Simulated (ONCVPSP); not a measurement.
# Pseudopotential generation for lutetium (Lu): ONCV, PBE, scalar-relativistic.

The input file (ONCVPSP 4.0.1):

```
# ATOM AND REFERENCE CONFIGURATION
# atsym  z   nc   nv     iexc    psfile
  Lu 71.00   10    4        4      upf
#
#   n    l    f
    1    0    2.00
    2    0    2.00
    2    1    6.00
    3    0    2.00
    3    1    6.00
    3    2   10.00
    4    0    2.00
    4    1    6.00
    4    2   10.00
    5    0    2.00
    4    3   14.00
    5    1    6.00
    5    2    1.00
    6    0    2.00
#
# PSEUDOPOTENTIAL AND OPTIMIZATION
# lmax
    3
#
#   l,   rc,      ep,       ncon, nbas, qcut
    0    2.95    0.00    4    7    2.10
    1    1.30    0.00    5    9    5.20
    2    3.45    0.00    4    8    3.60
    3    1.20    0.00    5    9   14.80
#
# LOCAL POTENTIAL
# lloc, lpopt,  rc(5),   dvloc0
    4    5    0.85   -1.00
#
# VANDERBILT-KLEINMAN-BYLANDER PROJECTORs
# l, nproj, debl
    0    2    3.80
    1    2    3.50
    2    2    0.70
    3    2    2.40
#
# MODEL CORE CHARGE
# icmod, fcfact, rcfact
    3    5.75    1.10
#
# LOG DERIVATIVE ANALYSIS
# epsh1, epsh2, depsh
   -3.00    5.00    0.02
#
# OUTPUT GRID
# rlmax, drl
    6.00    0.01
#
# TEST CONFIGURATIONS
# ncnf
    4
# nvcnf
#   n    l    f
    4
    4    3   14.00
    5    1    6.00
    5    2    1.00
    6    0    1.00
#
    4
    4    3   14.00
    5    1    6.00
    5    2    1.00
    6    0    0.00
#
    4
    4    3   14.00
    5    1    6.00
    5    2    0.00
    6    0    0.00
#
    4
    4    3   14.00
    5    1    6.00
    5    2    2.00
    6    0    1.00
#
```

Command:

```bash
oncvpsp.x < Lu.dat > Lu.out
```

The program printed (shortened: citation, most of the input echo, consistency checks and plot data are left out):

```
ONCVPSP  (Optimized Norm-Conservinng Vanderbilt PSeudopotential)
scalar-relativistic version 4.0.1

#   n    l    f        energy (Ha)
    1    0    2.00    -2.3242682E+03
    2    0    2.00    -3.9564222E+02
    2    1    6.00    -3.4802735E+02
    3    0    2.00    -8.9661796E+01
    3    1    6.00    -7.5375776E+01
    3    2   10.00    -5.8237787E+01
    4    0    2.00    -1.7849423E+01
    4    1    6.00    -1.3162819E+01
    4    2   10.00    -7.0527453E+00
    5    0    2.00    -2.2438844E+00
    4    3   14.00    -3.5366993E-01
    5    1    6.00    -1.1635432E+00
    5    2    1.00    -6.4294425E-02
    6    0    2.00    -1.7122821E-01

Reference configufation results
  iterations    40
  all-electron total energy (Ha)   -1.45633443D+04

Begin loop to  construct optimized pseudo wave functions
and semi-local pseudopoentials for all angular momenta

   Wellstate for l =  0  n =  9
     eigenvalue =   3.6288
     asymptotic potential =   4.1288
     half-point radius =  4.6011

Calculating optimized projector #   1

 for l=   0

    Fraction of norm inside rc  0.330443
    Optimizing pswf for qcut=   2.10 a_B^-1,  ecut=   2.21 Ha
    Residual kinetic energy error=  1.46D-03 Ha

    Energy error per electron        Cutoff
         Ha          eV             Ha
         0.01000     0.27211        1.36
         0.00100     0.02721        2.67
         0.00010     0.00272       10.21
         0.00001     0.00027       13.18

Calculating optimized projector #   2

 for l=   0

    Fraction of norm inside rc  0.201207
    Optimizing pswf for qcut=   2.10 a_B^-1,  ecut=   2.21 Ha
    Residual kinetic energy error=  6.18D-01 Ha

    Energy error per electron        Cutoff
         Ha          eV             Ha
         0.01000     0.27211       15.72
         0.00100     0.02721       19.46
         0.00010     0.00272       23.45
         0.00001     0.00027       30.45

   Wellstate for l =  1  n =  7
     eigenvalue =   2.3365
     asymptotic potential =   2.8365
     half-point radius =  3.1730

Calculating optimized projector #   1

 for l=   1

    Fraction of norm inside rc  0.474456
    Optimizing pswf for qcut=   5.19 a_B^-1,  ecut=  13.47 Ha
    Residual kinetic energy error=  2.67D-02 Ha

    Energy error per electron        Cutoff
         Ha          eV             Ha
         0.01000     0.27211       21.07
         0.00100     0.02721      122.09
         0.00010     0.00272      149.32
         0.00001     0.00027      164.95

Calculating optimized projector #   2

 for l=   1

    Fraction of norm inside rc  0.066392
    Optimizing pswf for qcut=   5.19 a_B^-1,  ecut=  13.47 Ha
    Residual kinetic energy error=  1.57D-02 Ha

    Energy error per electron        Cutoff
         Ha          eV             Ha
         0.01000     0.27211       15.96
         0.00100     0.02721       72.03
         0.00010     0.00272      184.19
         0.00001     0.00027      207.09

   Wellstate for l =  2  n =  7
     eigenvalue =   0.6357
     asymptotic potential =   1.1357
     half-point radius =  7.6963

Calculating optimized projector #   1

 for l=   2

    Fraction of norm inside rc  0.713113
    Optimizing pswf for qcut=   3.60 a_B^-1,  ecut=   6.48 Ha
    Residual kinetic energy error=  1.15D-04 Ha

    Energy error per electron        Cutoff
         Ha          eV             Ha
         0.01000     0.27211        4.34
         0.00100     0.02721        5.44
         0.00010     0.00272        7.43
         0.00001     0.00027       18.56

Calculating optimized projector #   2

 for l=   2

    Fraction of norm inside rc  0.202301
    Optimizing pswf for qcut=   3.60 a_B^-1,  ecut=   6.48 Ha
    Residual kinetic energy error=  7.40D-04 Ha

    Energy error per electron        Cutoff
         Ha          eV             Ha
         0.01000     0.27211        4.90
         0.00100     0.02721        6.48
         0.00010     0.00272       13.65
         0.00001     0.00027       24.53

   Wellstate for l =  3  n =  6
     eigenvalue =   2.0463
     asymptotic potential =   2.5463
     half-point radius =  3.7457

Calculating optimized projector #   1

 for l=   3

    Fraction of norm inside rc  0.887559
    Optimizing pswf for qcut=  14.81 a_B^-1,  ecut= 109.61 Ha
    Residual kinetic energy error=  9.61D-05 Ha

    Energy error per electron        Cutoff
         Ha          eV             Ha
         0.01000     0.27211       89.16
         0.00100     0.02721       99.45
         0.00010     0.00272      111.01
         0.00001     0.00027      232.36

Calculating optimized projector #   2

 for l=   3

    Fraction of norm inside rc  0.043327
    Optimizing pswf for qcut=  14.81 a_B^-1,  ecut= 109.61 Ha
    Residual kinetic energy error=  5.78D-05 Ha

    Energy error per electron        Cutoff
         Ha          eV             Ha
         0.01000     0.27211       80.38
         0.00100     0.02721       95.14
         0.00010     0.00272      107.31
         0.00001     0.00027      187.79

Construct Vanderbilt / Kleinmman-Bylander projectors

B matrix Hermiticity error, ll=   0
   1   2    1.1630E-04

  Orthonormal projector coefficients  1.6719E+01  1.4561E+00

B matrix Hermiticity error, ll=   1
   1   2   -4.7495E-04

  Orthonormal projector coefficients  2.0984E+01  5.2397E+00

B matrix Hermiticity error, ll=   2
   1   2   -2.9876E-05

  Orthonormal projector coefficients  1.1187E+01 -6.6809E-01

B matrix Hermiticity error, ll=   3
   1   2   -4.8464E-04

  Orthonormal projector coefficients -1.7630E+01 -6.8816E+00

Model core correction analysis
  based on d2Exc/dn_idn_j

d2excae - all-electron derivatives

   -2.129007D-02   -8.621215D-03   -2.301615D-03   -9.829839D-04
   -8.621066D-03   -2.416777D-02   -1.055318D-02   -2.774342D-03
   -2.301555D-03   -1.055314D-02   -1.740342D-02   -1.771446D-02
   -9.828849D-04   -2.773641D-03   -1.771057D-02   -2.622847D-02

d2excps - pseudofunction derivatives with no core correction

   -3.976981D-02   -1.161384D-02   -1.853681D-03   -5.425954D-04
   -1.161362D-02   -2.785112D-02   -1.043966D-02   -3.226851D-03
   -1.853574D-03   -1.043942D-02   -2.045839D-02   -1.917923D-02
   -5.424798D-04   -3.226081D-03   -1.917497D-02   -2.645872D-02

rms 2nd derivative error    4.923663E-03

rmatch, rhocmatch    0.6340   69.9522

Teter function model core charge with specified parameters

d2excps - pseudofunction derivatives with core correction

   -3.202200D-02   -1.122908D-02   -1.851468D-03   -5.400054D-04
   -1.122886D-02   -2.774390D-02   -1.043393D-02   -3.225807D-03
   -1.851362D-03   -1.043369D-02   -2.045785D-02   -1.917910D-02
   -5.398898D-04   -3.225037D-03   -1.917485D-02   -2.645867D-02

rms 2nd derivative error    3.127202E-03

Pseudoatom total energy -220.626194

Diagnostic tests using Vanderbilt-Kleinman-Bylander pseudopotentials
  1 or more projectors used as specified by nproj input data

   l    rcore       rmatch      e in        delta e   norm test  slope test

   0   2.9671528   3.0572420  -0.1712282  -0.0000003   0.9999970   0.9997915
   0   2.9671528   3.0572420   3.6287718   0.0000215   1.0001174   1.0001174

   1   1.3074243   1.3471205  -1.1635432  -0.0000148   1.0001096   1.0001488
   1   1.3074243   1.3471205   2.3364568  -0.0000102   1.0007061   1.0007061

   2   3.4664697   3.5717193  -0.0642944  -0.0000003   1.0000297   1.0000288
   2   3.4664697   3.5717193   0.6357056   0.0000037   1.0000704   1.0000704

   3   1.2023885   1.2388957  -0.3536699  -0.0000032   1.0003918   1.0003903
   3   1.2023885   1.2388957   2.0463301   0.0001048   1.0005410   1.0005410

 Testing for bound ghosts
   n   l    E NL Schr. Eq   E Basis Diag.   E Cutoff

       0                      -14.045778     21.18  WARNING - GHOST(-)
   1   0       -0.171228       -0.169557     21.18

   2   1       -1.163558       -1.161039    230.54

   3   2       -0.064295       -0.063729     28.66

   4   3       -0.353673       -0.352456    341.79

 Testing for highly-localized positive-energy ghosts
       l    <radius>/rc     E Basis Diag.   E Cutoff

       0        0.631575        0.740973     21.18  WARNING - GHOST(+)

       1        0.502637        5.003969    230.54  WARNING - GHOST(+)

       2        0.948096       10.614801     28.66  WARNING - GHOST(+)

Test configuration 0

   n   l     f        eae           eps        diff
   1   0  2.0000-2324.26820613
   2   0  2.0000 -395.64221708
   2   1  6.0000 -348.02734846
   3   0  2.0000  -89.66179606
   3   1  6.0000  -75.37577554
   3   2 10.0000  -58.23778677
   4   0  2.0000  -17.84942303
   4   1  6.0000  -13.16281919
   4   2 10.0000   -7.05274527
   5   0  2.0000   -2.24388440
   4   3 14.0000   -0.35366993   -0.35367312   -3.19D-06
   5   1  6.0000   -1.16354316   -1.16355797   -1.48D-05
   5   2  1.0000   -0.06429442   -0.06429471   -2.85D-07
   6   0  2.0000   -0.17122821   -0.17122848   -2.69D-07

    Total energies and differences
      AE_ref= -1.45633443D+04  AE_tst= -1.45633443D+04  dif=  0.00D+00
      PS_ref= -2.20626194D+02  PS_tst= -2.20626194D+02  dif=  1.65D-11
      PSP excitation error= -1.65D-11

Test configuration 1

   n   l     f        eae           eps        diff
   1   0  2.0000-2324.51635311
   2   0  2.0000 -395.88900639
   2   1  6.0000 -348.27421229
   3   0  2.0000  -89.90819034
   3   1  6.0000  -75.62217856
   3   2 10.0000  -58.48417305
   4   0  2.0000  -18.09594391
   4   1  6.0000  -13.40936529
   4   2 10.0000   -7.29926503
   5   0  2.0000   -2.49061525
   4   3 14.0000   -0.60010037   -0.59809653    2.00D-03
   5   1  6.0000   -1.41031480   -1.40972211    5.93D-04
   5   2  1.0000   -0.28920603   -0.28914362    6.24D-05
   6   0  1.0000   -0.37522948   -0.37530255   -7.31D-05

    Total energies and differences
      AE_ref= -1.45633443D+04  AE_tst= -1.45630736D+04  dif=  2.71D-01
      PS_ref= -2.20626194D+02  PS_tst= -2.20355418D+02  dif=  2.71D-01
      PSP excitation error= -6.64D-05

Test configuration 2

   n   l     f        eae           eps        diff
   1   0  2.0000-2324.81237825
   2   0  2.0000 -396.18303970
   2   1  6.0000 -348.56837581
   3   0  2.0000  -90.20111884
   3   1  6.0000  -75.91512588
   3   2 10.0000  -58.77716856
   4   0  2.0000  -18.38923957
   4   1  6.0000  -13.70277486
   4   2 10.0000   -7.59274822
   5   0  2.0000   -2.78461510
   4   3 14.0000   -0.89339711   -0.88784088    5.56D-03
   5   1  6.0000   -1.70270275   -1.70139986    1.30D-03
   5   2  1.0000   -0.55354634   -0.55258648    9.60D-04

    Total energies and differences
      AE_ref= -1.45633443D+04  AE_tst= -1.45625856D+04  dif=  7.59D-01
      PS_ref= -2.20626194D+02  PS_tst= -2.19866821D+02  dif=  7.59D-01
      PSP excitation error= -6.70D-04

Test configuration 3

psatom: WARNING lschvkbb convergence error n,l,iter=   3   2   3
ea(ii),et,emin,emax -6.429471E-02 -7.072418E-02 -7.072418E-02 -7.072418E-02
run_config: WARNING for fully non-local PS atom, stg. 1
 WARNING no output for configuration 4

Test configuration 4

   n   l     f        eae           eps        diff
   1   0  2.0000-2324.23676711
   2   0  2.0000 -395.60843403
   2   1  6.0000 -347.99363085
   3   0  2.0000  -89.62869526
   3   1  6.0000  -75.34267221
   3   2 10.0000  -58.20446909
   4   0  2.0000  -17.81589765
   4   1  6.0000  -13.12908917
   4   2 10.0000   -7.01860018
   5   0  2.0000   -2.20741503
   4   3 14.0000   -0.31907340   -0.31859316    4.80D-04
   5   1  6.0000   -1.13031881   -1.13033709   -1.83D-05
   5   2  2.0000   -0.04945051   -0.05006062   -6.10D-04
   6   0  1.0000   -0.16297824   -0.16201893    9.59D-04

    Total energies and differences
      AE_ref= -1.45633443D+04  AE_tst= -1.45632339D+04  dif=  1.10D-01
      PS_ref= -2.20626194D+02  PS_tst= -2.20516500D+02  dif=  1.10D-01
      PSP excitation error=  7.43D-04
```

Note: ghosts flagged at negative energy: s at -382.2 eV; GHOST(+) flagged for s at 20.2 eV, p at 136.2 eV, d at 288.8 eV. A true bound ghost makes a file unfit for plane-wave use.

The run took about 5 s on one core of a shared server CPU.
